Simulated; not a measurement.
# Nudged elastic band run: CH$_{5}$BFNS

Input:

```yaml
crystal:
  periodic: [false, false, false]
  atoms:
    - { symbol: B, position_ang: [0.062281, 1.288114, 1.063632] }
    - { symbol: "N", position_ang: [0.263211, -0.065323, 0.785538] }
    - { symbol: C, position_ang: [0.022891, -0.799449, -0.409102] }
    - { symbol: F, position_ang: [-1.009262, -1.68098, -0.206567] }
    - { symbol: S, position_ang: [-0.340912, 0.307224, -1.800147] }
    - { symbol: H, position_ang: [0.30275, 1.673864, 2.18152] }
    - { symbol: H, position_ang: [-0.324683, 2.031755, 0.197789] }
    - { symbol: H, position_ang: [0.575731, -0.674946, 1.535736] }
    - { symbol: H, position_ang: [0.901277, -1.416356, -0.664191] }
    - { symbol: H, position_ang: [-0.370182, -0.715002, -2.681208] }
basis:
  gaussian: { orbitals: def2-SVP }
hamiltonian:
  xc: pbe0
  dispersion: d4
neb:
  order_check: false
  images: 5
  f_tol: 0.05
  max_iterations: 60
  final_atoms:
    - { symbol: B, position_ang: [0.15376549, 0.94782775, 0.49295448] }
    - { symbol: "N", position_ang: [-0.41401404, -0.54279154, 0.82076035] }
    - { symbol: C, position_ang: [0.45082821, -0.32266312, -0.37322373] }
    - { symbol: F, position_ang: [1.60546653, -1.0175899, -0.20356859] }
    - { symbol: S, position_ang: [-0.35936111, -0.72809686, -1.91721538] }
    - { symbol: H, position_ang: [1.00705387, 1.27608463, 1.28093144] }
    - { symbol: H, position_ang: [-0.70458699, 1.7167477, 0.13201085] }
    - { symbol: H, position_ang: [0.02849481, -1.09034204, 1.55604513] }
    - { symbol: H, position_ang: [-1.37785431, -0.8112035, 0.63615374] }
    - { symbol: H, position_ang: [-0.30669046, 0.52092788, -2.4218483] }
  initial_path:
    images:
      - { positions_ang: [[0.062281, 1.288114, 1.063632], [0.263211, -0.065323, 0.785538], [0.022891, -0.799449, -0.409102], [-1.009262, -1.68098, -0.206567], [-0.340912, 0.307224, -1.800147], [0.30275, 1.673864, 2.18152], [-0.324683, 2.031755, 0.197789], [0.575731, -0.674946, 1.535736], [0.901277, -1.416356, -0.664191], [-0.370182, -0.715002, -2.681208]] }
      - { positions_ang: [[0.15159778, 1.23358177, 1.04831319], [0.04210818, -0.10904832, 0.79608418], [0.02645522, -0.81529142, -0.41448519], [-0.73537793, -1.84671471, -0.2592397], [-0.47784645, 0.16396165, -1.82771586], [0.52329786, 1.57758038, 2.10313953], [-0.17702498, 2.03496013, 0.20951742], [0.36411908, -0.70576032, 1.56399024], [0.63113301, -0.79232743, -0.51616684], [-0.26535978, -0.79204074, -2.70043698]] }
      - { positions_ang: [[0.24091457, 1.17904955, 1.03299437], [-0.17899464, -0.15277364, 0.80663036], [0.03001943, -0.83113385, -0.41986837], [-0.46149386, -2.01244942, -0.31191239], [-0.6147809, 0.02069929, -1.85528472], [0.74384572, 1.48129677, 2.02475906], [-0.02936695, 2.03816526, 0.22124585], [0.15250717, -0.73657463, 1.59224448], [0.36098902, -0.16829886, -0.36814268], [-0.16053756, -0.86907947, -2.71966595]] }
      - { positions_ang: [[0.33023135, 1.12451732, 1.01767556], [-0.40009746, -0.19649896, 0.81717654], [0.03358365, -0.84697627, -0.42525156], [-0.18760979, -2.17818413, -0.36458509], [-0.75171535, -0.12256306, -1.88285358], [0.96439357, 1.38501315, 1.9463786], [0.11829107, 2.04137039, 0.23297427], [-0.05910475, -0.76738895, 1.62049872], [0.09084503, 0.45572971, -0.22011852], [-0.05571533, -0.94611821, -2.73889493]] }
      - { positions_ang: [[0.2714094, 1.0656208, 0.84276853], [-0.40473632, -0.31192982, 0.81837114], [0.17266517, -0.67220522, -0.40790895], [0.41008231, -1.79131939, -0.31091292], [-0.6209306, -0.32440766, -1.89430751], [0.97861367, 1.34870365, 1.72456288], [-0.15600162, 1.93316283, 0.1993198], [-0.02990489, -0.87503998, 1.59901419], [-0.39872142, 0.03341864, 0.06530557], [-0.13937371, -0.45710284, -2.63321272]] }
      - { positions_ang: [[0.21258744, 1.00672427, 0.66786151], [-0.40937518, -0.42736068, 0.81956575], [0.31174669, -0.49743417, -0.39056634], [1.00777442, -1.40445465, -0.25724076], [-0.49014586, -0.52625226, -1.90576144], [0.99283377, 1.31239414, 1.50274716], [-0.4302943, 1.82495526, 0.16566532], [-0.00070504, -0.98269101, 1.57752966], [-0.88828786, -0.38889243, 0.35072965], [-0.22303208, 0.03191252, -2.52753051]] }
      - { positions_ang: [[0.15376549, 0.94782775, 0.49295448], [-0.41401404, -0.54279154, 0.82076035], [0.45082821, -0.32266312, -0.37322373], [1.60546653, -1.0175899, -0.20356859], [-0.35936111, -0.72809686, -1.91721538], [1.00705387, 1.27608463, 1.28093144], [-0.70458699, 1.7167477, 0.13201085], [0.02849481, -1.09034204, 1.55604513], [-1.37785431, -0.8112035, 0.63615374], [-0.30669046, 0.52092788, -2.4218483]] }
```

Launched with:

```bash
$ dft run input.yaml --threads 2 --pin off --max-ram 3072MiB --backend cpu --events-out ev --progress --plain --runs-dir out
```

Output, in part (warnings, iteration lines):

```
NEB end point (image 0): max|allowed force component| = 1.159e-2 eV/Å (the criterion of neb.relax_end_points is 1.000e-2)
NEB end point (image 6): max|allowed force component| = 1.339e-2 eV/Å (the criterion of neb.relax_end_points is 1.000e-2)
NEB iter   1: max|band force component| = 8.104e1 eV/Å  barrier→ = 20.7663 eV  barrier← = 19.8484 eV  Δτ_max = 0.1998 Å  (248 SCF iters)
NEB iter   2: max|band force component| = 2.251e1 eV/Å  barrier→ = 9.4548 eV  barrier← = 8.5369 eV  Δτ_max = 0.2000 Å  (181 SCF iters)
NEB iter   3: max|band force component| = 1.265e1 eV/Å  barrier→ = 7.3187 eV  barrier← = 6.4008 eV  Δτ_max = 0.2000 Å  (161 SCF iters)
NEB iter   4: max|band force component| = 4.020e0 eV/Å  barrier→ = 6.3251 eV  barrier← = 5.4072 eV  Δτ_max = 0.2000 Å  (156 SCF iters)
NEB iter   5: max|band force component| = 2.652e0 eV/Å  barrier→ = 5.7702 eV  barrier← = 4.8523 eV  Δτ_max = 0.2000 Å  (144 SCF iters)
NEB iter   6: max|band force component| = 2.780e0 eV/Å  barrier→ = 5.3770 eV  barrier← = 4.4591 eV  Δτ_max = 0.1020 Å  (149 SCF iters)
NEB iter   7: max|band force component| = 3.016e0 eV/Å  barrier→ = 4.9515 eV  barrier← = 4.0336 eV  Δτ_max = 0.0980 Å  (147 SCF iters)
NEB iter   8: max|band force component| = 2.703e0 eV/Å  barrier→ = 4.5848 eV  barrier← = 3.6669 eV  Δτ_max = 0.2000 Å  (148 SCF iters)
NEB iter   9: max|band force component| = 9.677e-1 eV/Å  barrier→ = 4.0984 eV  barrier← = 3.1805 eV  Δτ_max = 0.1951 Å  (147 SCF iters)
NEB iter  10: max|band force component| = 1.111e0 eV/Å  barrier→ = 3.9892 eV  barrier← = 3.0713 eV  Δτ_max = 0.1000 Å  (147 SCF iters)
NEB iter  11: max|band force component| = 5.786e-1 eV/Å  barrier→ = 3.8535 eV  barrier← = 2.9356 eV  Δτ_max = 0.0996 Å  (156 SCF iters)
NEB iter  12: max|band force component| = 5.834e-1 eV/Å  barrier→ = 3.7853 eV  barrier← = 2.8674 eV  Δτ_max = 0.0503 Å  (155 SCF iters)
NEB iter  13: max|band force component| = 4.300e-1 eV/Å  barrier→ = 3.7427 eV  barrier← = 2.8248 eV  CI = image 4  Δτ_max = 0.0504 Å  (144 SCF iters)
NEB iter  14: max|band force component| = 5.798e-1 eV/Å  barrier→ = 3.7586 eV  barrier← = 2.8407 eV  CI = image 4  Δτ_max = 0.0502 Å  (140 SCF iters)
NEB iter  15: max|band force component| = 8.311e-1 eV/Å  barrier→ = 3.7620 eV  barrier← = 2.8441 eV  CI = image 4  Δτ_max = 0.0504 Å  (138 SCF iters)
NEB iter  16: max|band force component| = 8.749e-1 eV/Å  barrier→ = 3.7525 eV  barrier← = 2.8346 eV  CI = image 4  Δτ_max = 0.1015 Å  (138 SCF iters)
NEB iter  17: max|band force component| = 1.007e0 eV/Å  barrier→ = 3.7162 eV  barrier← = 2.7983 eV  CI = image 4  Δτ_max = 0.2000 Å  (145 SCF iters)
NEB iter  18: max|band force component| = 1.359e0 eV/Å  barrier→ = 3.7832 eV  barrier← = 2.8653 eV  CI = image 4  Δτ_max = 0.2000 Å  (137 SCF iters)
NEB iter  19: max|band force component| = 1.268e0 eV/Å  barrier→ = 3.6229 eV  barrier← = 2.7050 eV  CI = image 4  Δτ_max = 0.2000 Å  (141 SCF iters)
NEB iter  20: max|band force component| = 1.881e0 eV/Å  barrier→ = 3.1785 eV  barrier← = 2.2606 eV  CI = image 4  Δτ_max = 0.0998 Å  (151 SCF iters)
NEB iter  21: max|band force component| = 2.368e0 eV/Å  barrier→ = 3.0981 eV  barrier← = 2.1802 eV  CI = image 4  Δτ_max = 0.1006 Å  (149 SCF iters)
NEB iter  22: max|band force component| = 2.496e0 eV/Å  barrier→ = 3.0858 eV  barrier← = 2.1679 eV  CI = image 4  Δτ_max = 0.1996 Å  (150 SCF iters)
NEB iter  23: max|band force component| = 2.185e0 eV/Å  barrier→ = 3.0434 eV  barrier← = 2.1255 eV  CI = image 4  Δτ_max = 0.1980 Å  (148 SCF iters)
NEB iter  24: max|band force component| = 1.942e0 eV/Å  barrier→ = 3.0445 eV  barrier← = 2.1266 eV  CI = image 4  Δτ_max = 0.2000 Å  (135 SCF iters)
NEB iter  25: max|band force component| = 1.893e0 eV/Å  barrier→ = 3.0614 eV  barrier← = 2.1435 eV  CI = image 4  Δτ_max = 0.2000 Å  (142 SCF iters)
NEB iter  26: max|band force component| = 1.734e0 eV/Å  barrier→ = 3.0085 eV  barrier← = 2.0906 eV  CI = image 4  Δτ_max = 0.1986 Å  (151 SCF iters)
NEB iter  27: max|band force component| = 8.714e-1 eV/Å  barrier→ = 2.8924 eV  barrier← = 1.9745 eV  CI = image 4  Δτ_max = 0.1996 Å  (143 SCF iters)
NEB iter  28: max|band force component| = 1.935e0 eV/Å  barrier→ = 2.8830 eV  barrier← = 1.9651 eV  CI = image 4  Δτ_max = 0.1008 Å  (147 SCF iters)
NEB iter  29: max|band force component| = 1.097e0 eV/Å  barrier→ = 2.8594 eV  barrier← = 1.9415 eV  CI = image 4  Δτ_max = 0.1978 Å  (150 SCF iters)
NEB iter  30: max|band force component| = 1.160e0 eV/Å  barrier→ = 2.8374 eV  barrier← = 1.9195 eV  CI = image 4  Δτ_max = 0.1966 Å  (144 SCF iters)
NEB iter  31: max|band force component| = 1.120e0 eV/Å  barrier→ = 2.8131 eV  barrier← = 1.8952 eV  CI = image 4  Δτ_max = 0.1976 Å  (143 SCF iters)
NEB iter  32: max|band force component| = 5.959e-1 eV/Å  barrier→ = 2.8093 eV  barrier← = 1.8914 eV  CI = image 4  Δτ_max = 0.1980 Å  (149 SCF iters)
NEB iter  33: max|band force component| = 6.043e-1 eV/Å  barrier→ = 2.8534 eV  barrier← = 1.9355 eV  CI = image 4  Δτ_max = 0.1985 Å  (137 SCF iters)
NEB iter  34: max|band force component| = 8.505e-1 eV/Å  barrier→ = 2.8344 eV  barrier← = 1.9165 eV  CI = image 4  Δτ_max = 0.0998 Å  (150 SCF iters)
NEB iter  35: max|band force component| = 7.890e-1 eV/Å  barrier→ = 2.8118 eV  barrier← = 1.8939 eV  CI = image 4  Δτ_max = 0.1963 Å  (144 SCF iters)
NEB iter  36: max|band force component| = 4.289e-1 eV/Å  barrier→ = 2.7968 eV  barrier← = 1.8788 eV  CI = image 4  Δτ_max = 0.1946 Å  (137 SCF iters)
NEB iter  37: max|band force component| = 5.079e-1 eV/Å  barrier→ = 2.8076 eV  barrier← = 1.8897 eV  CI = image 4  Δτ_max = 0.1750 Å  (140 SCF iters)
NEB iter  38: max|band force component| = 5.744e-1 eV/Å  barrier→ = 2.7944 eV  barrier← = 1.8765 eV  CI = image 4  Δτ_max = 0.0874 Å  (137 SCF iters)
NEB iter  39: max|band force component| = 4.353e-1 eV/Å  barrier→ = 2.7875 eV  barrier← = 1.8696 eV  CI = image 4  Δτ_max = 0.1759 Å  (138 SCF iters)
NEB iter  40: max|band force component| = 5.590e-1 eV/Å  barrier→ = 2.7780 eV  barrier← = 1.8601 eV  CI = image 4  Δτ_max = 0.1718 Å  (136 SCF iters)
NEB iter  41: max|band force component| = 3.742e-1 eV/Å  barrier→ = 2.7964 eV  barrier← = 1.8785 eV  CI = image 4  Δτ_max = 0.1700 Å  (143 SCF iters)
NEB iter  42: max|band force component| = 4.221e-1 eV/Å  barrier→ = 2.8080 eV  barrier← = 1.8901 eV  CI = image 4  Δτ_max = 0.1765 Å  (137 SCF iters)
NEB iter  43: max|band force component| = 3.299e-1 eV/Å  barrier→ = 2.7969 eV  barrier← = 1.8790 eV  CI = image 4  Δτ_max = 0.2000 Å  (131 SCF iters)
NEB iter  44: max|band force component| = 3.837e-1 eV/Å  barrier→ = 2.8276 eV  barrier← = 1.9097 eV  CI = image 4  Δτ_max = 0.1001 Å  (133 SCF iters)
NEB iter  45: max|band force component| = 4.216e-1 eV/Å  barrier→ = 2.7930 eV  barrier← = 1.8750 eV  CI = image 4  Δτ_max = 0.0500 Å  (144 SCF iters)
NEB iter  46: max|band force component| = 4.397e-1 eV/Å  barrier→ = 2.7854 eV  barrier← = 1.8675 eV  CI = image 4  Δτ_max = 0.0250 Å  (148 SCF iters)
NEB iter  47: max|band force component| = 4.026e-1 eV/Å  barrier→ = 2.7832 eV  barrier← = 1.8652 eV  CI = image 4  Δτ_max = 0.0502 Å  (132 SCF iters)
NEB iter  48: max|band force component| = 4.365e-1 eV/Å  barrier→ = 2.7794 eV  barrier← = 1.8614 eV  CI = image 4  Δτ_max = 0.1006 Å  (146 SCF iters)
NEB iter  49: max|band force component| = 4.889e-1 eV/Å  barrier→ = 2.7818 eV  barrier← = 1.8639 eV  CI = image 4  Δτ_max = 0.1995 Å  (144 SCF iters)
NEB iter  50: max|band force component| = 4.072e-1 eV/Å  barrier→ = 2.7818 eV  barrier← = 1.8639 eV  CI = image 4  Δτ_max = 0.1964 Å  (149 SCF iters)
NEB iter  51: max|band force component| = 5.109e-1 eV/Å  barrier→ = 2.7657 eV  barrier← = 1.8478 eV  CI = image 4  Δτ_max = 0.1994 Å  (133 SCF iters)
NEB iter  52: max|band force component| = 6.255e-1 eV/Å  barrier→ = 2.7623 eV  barrier← = 1.8444 eV  CI = image 4  Δτ_max = 0.1953 Å  (150 SCF iters)
NEB iter  53: max|band force component| = 9.203e-1 eV/Å  barrier→ = 2.7766 eV  barrier← = 1.8587 eV  CI = image 4  Δτ_max = 0.2000 Å  (140 SCF iters)
NEB iter  54: max|band force component| = 1.082e0 eV/Å  barrier→ = 2.8111 eV  barrier← = 1.8931 eV  CI = image 4  Δτ_max = 0.1940 Å  (129 SCF iters)
NEB iter  55: max|band force component| = 7.782e-1 eV/Å  barrier→ = 2.8267 eV  barrier← = 1.9088 eV  CI = image 4  Δτ_max = 0.1993 Å  (141 SCF iters)
NEB iter  56: max|band force component| = 4.092e-1 eV/Å  barrier→ = 2.7624 eV  barrier← = 1.8445 eV  CI = image 4  Δτ_max = 0.1959 Å  (137 SCF iters)
NEB iter  57: max|band force component| = 4.382e-1 eV/Å  barrier→ = 2.7870 eV  barrier← = 1.8691 eV  CI = image 4  Δτ_max = 0.1581 Å  (137 SCF iters)
NEB iter  58: max|band force component| = 2.630e0 eV/Å  barrier→ = 2.9442 eV  barrier← = 2.0263 eV  CI = image 3  Δτ_max = 0.1976 Å  (152 SCF iters)
NEB iter  59: max|band force component| = 1.637e0 eV/Å  barrier→ = 2.8637 eV  barrier← = 1.9458 eV  CI = image 4  Δτ_max = 0.2000 Å  (134 SCF iters)
NEB iter  60: max|band force component| = 1.439e0 eV/Å  barrier→ = 2.8315 eV  barrier← = 1.9136 eV  CI = image 4  Δτ_max = 0.2000 Å  (147 SCF iters)
Error: NEB band did not converge after 60 iterations: max|band force component| = 1.44e0 eV/Å (threshold 5.0e-2); raise `neb.max_iterations` in a new run, which can start from the last band evaluated (`neb.initial_path`, with `crystal.atoms` and `neb.final_atoms` set to its first and last images), …
```

The run ended unconverged. The band didn't meet its force threshold, so its energies are provisional: the largest band force was still 1.44 eV/Å, and over the last iterations the top moved between 2.83 and 2.94 eV. Neighbouring images lie up to 2.2 Å apart, so the band is torn or far too coarse. Inner images lie below an end point, which means an intermediate or an end that isn't the lowest structure nearby. The orbitals stay closed-shell, which can raise the energy where a bond breaks towards radicals; this wasn't checked here.

Final band (atoms are numbered from 1 in the order of the input):

```tsv
image	path coordinate (Å)	energy (kJ/mol)	C3–H9 (Å)	B1–C3 (Å)	N2–H9 (Å)
0	0.00	0.0	1.10	2.56	2.08
1	1.96	2.3	1.10	2.54	2.11
2	3.92	-12.2	1.10	2.50	2.06
3	5.88	168.9	1.12	2.56	1.76
4	7.84	273.2	2.83	3.64	0.98
5	10.08	246.0	2.11	1.78	1.02
6	12.33	88.6	2.15	1.57	1.02
```

The run took 9.6 min on 2 threads of Arm Neoverse V2, on a shared host, peak memory 0.23 GiB.
